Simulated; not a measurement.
Computed with an electronic-structure code on PBE0-D4/def2-TZVP structures; ΔE is electronic, products minus reactants. CCSD(T)/CBS is the MP2 limit (def2-TZVPP, def2-QZVPP) plus CCSD(T) − MP2 in def2-TZVPP, frozen cores. DFT in def2-TZVPP. Elements past krypton have def2 core potentials. For Ge, Sn outer-core shells are correlated without core-valence functions, which leaves a few kJ/mol of doubt a bond. Scalar relativity is left out up to krypton. One conformer a species, not always the lowest.

`[SiH3][SiH2][SnH3]` + `OC[NH][GeH3]` → `[SiH3][SiH2][NH][GeH3]` + `O[CH2][SnH3]`  (redistribution)

```json
{"level": "r2SCAN-D4", "ΔE (kcal/mol)": "-3.2"}
{"level": "B2PLYP", "ΔE (kcal/mol)": "-5.0"}
```

**Question.** What does CCSD(T)/CBS give? (An estimate is asked.)

**Answer.** The program gave: -4.7 kcal/mol. The listed levels differ from it by 1.5, -0.3 kcal/mol.

Largest T1 diagnostic among the species: 0.014.

CCSD(T)/CBS has its own doubt, a few kJ/mol and more with outer-core shells, so smaller differences from it don't rank the levels.

Wall times of runs on species here: PBE0-D4/def2-TZVP vibrational analysis (3 runs), 79 s to 1.8 min each. They ran on 2 to 4 threads of AMD EPYC 9R45 or Intel Xeon at 2.6 GHz (where recorded). Some shared hosts; development build.
